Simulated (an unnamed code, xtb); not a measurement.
CH3BrClSi+: where a starting geometry ends

The starting geometry of this gas-phase singlet has its atoms placed at random.

```xyz
7

C     1.5039    1.5663   -0.1918
Br   -0.3337    0.1597    0.6635
Cl   -1.2264   -1.6578   -0.7301
Si    1.3349   -1.4010    0.5583
H    -0.7180    1.5819    0.7843
H     1.6202    0.4900    1.1060
H     0.2431   -1.1488    1.6993
```

Task: One run relaxed it with r2SCAN-D4/def2-SVP. What is a likely outcome?

Result: It ends as a structure with Br2 bridging C1 and H5, given below by its coordinates. Contacts that open: Br2–Cl3 (2.46 → 3.79 Å), Br2–Si4 (2.29 → 3.17 Å), Br2–H7 (1.77 → 4.51 Å). Contacts that close: C1–Br2 (2.47 → 1.89 Å), C1–Si4 (3.07 → 1.73 Å), C1–H6 (1.69 → 1.09 Å), Cl3–Si4 (2.88 → 2.01 Å).

The energy falls by 13.57 eV over 24 steps:

```
step  E − E(last) (eV)
   1            13.570
   4             6.541
   6             4.121
   9             2.264
  11             1.784
  14             0.626
  16             0.197
  19             0.026
  21             0.001
  24             0.000
```

Final geometry (Å):

| atom | x (Å) | y (Å) | z (Å) |
| --- | --- | --- | --- |
| C | 0.8663 | 0.4210 | 0.7158 |
| Br | -0.1642 | 1.6693 | -0.2536 |
| Cl | -0.9341 | -2.0347 | -0.4510 |
| Si | 0.5972 | -1.2853 | 0.6052 |
| H | -1.1225 | 2.1541 | 0.7383 |
| H | 1.6929 | 0.9033 | 1.2472 |
| H | 1.4883 | -2.2374 | 1.2875 |

From the same start GFN2-xTB reaches the same bonding as this run.

From so rough a start the end depends on the optimiser's path, so another program may land elsewhere. The end wasn't checked by frequencies. Run with the unnamed code, 2.1 min on 1 thread of Intel(R) Xeon(R) Platinum 8259CL CPU @ 2.50GHz (Skylake/Cascade Lake) (shared host).
